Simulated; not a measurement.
Ionisation ladder of lanthanum, from La XXIII to La XLIV. Each ion is in the ground configuration listed by NIST, and IE = E(next ion) - E(this ion). All-electron calculation, Dirac Kohn-Sham, relativistic LDA (MacDonald-Vosko exchange, VWN5 correlation), spin-unpolarised, spherical densities, finite nucleus; open shells fill j = l - 1/2 first; Fermi nuclear charge, rms radius 4.855 fm. Program: a radial shooting solver on a logarithmic mesh with Libxc functionals.

species	configuration	IE, Delta-SCF (eV)	<r> HOMO (bohr)	IE, NIST (eV)	kind	error (eV)
La XXIII	[Ar] 3d10 4s2 4p5	733.87	0.626	731	theory	+2.9
La XXIV	[Ar] 3d10 4s2 4p4	770.46	0.620	770	theory	+0.5
La XXV	[Ar] 3d10 4s2 4p3	807.40	0.614	806	theory	+1.4
La XXVI	[Ar] 3d10 4s2 4p2	869.10	0.592	865	theory	+4.1
La XXVII	[Ar] 3d10 4s2 4p1	907.61	0.587	906	theory	+1.6
La XXVIII	[Ar] 3d10 4s2	1003.1	0.579	995	theory	+8.1
La XXIX	[Ar] 3d10 4s1	1041.0	0.575	1039.1	semi-emp.	+1.9
La XXX	[Ar] 3d10	1799.0	0.253	1800	theory	-1.0
La XXXI	[Ar] 3d9	1887.6	0.250	1884	theory	+3.6
La XXXII	[Ar] 3d8	1977.8	0.247	1974	theory	+3.8
La XXXIII	[Ar] 3d7	2069.4	0.245	2069	theory	+0.4
La XXXIV	[Ar] 3d6	2162.6	0.242	2162	theory	+0.6
La XXXV	[Ar] 3d5	2257.2	0.239	2259	theory	-1.8
La XXXVI	[Ar] 3d4	2375.4	0.234	2377	theory	-1.6
La XXXVII	[Ar] 3d3	2474.1	0.231	2473	theory	+1.1
La XXXVIII	[Ar] 3d2	2574.1	0.229	2577	theory	-2.9
La XXXIX	[Ar] 3d1	2675.6	0.226	2674	theory	+1.6
La XL	[Ar]	2950.4	0.258	2950	theory	+0.4
La XLI	[Ne] 3s2 3p5	3040.3	0.256	3036	theory	+4.3
La XLII	[Ne] 3s2 3p4	3130.7	0.255	3133	theory	-2.3
La XLIII	[Ne] 3s2 3p3	3221.6	0.253	3222	theory	-0.4
La XLIV	[Ne] 3s2 3p2	3422.3	0.243	3416	theory	+6.3

Reference values: NIST Atomic Spectra Database (exp. = measured, semi-emp. = semi-empirical, theory = theoretical value adopted there). The ionisation energy per charge of the ion left behind rises most, in proportion, at La XXX ([Ar] 3d10), from 35.896 to 59.968 eV. Spin polarisation and multiplet splitting are left out, so open shells lie too high by an amount that depends on their filling.

Beside tabulated values, note that spin-unpolarised runs miss the spin-polarisation part of the exchange energy of open shells.

Timing: 23 timed runs behind this took 0.05 to 0.09 s of wall time each (median 0.07 s), on one thread (processor not recorded).
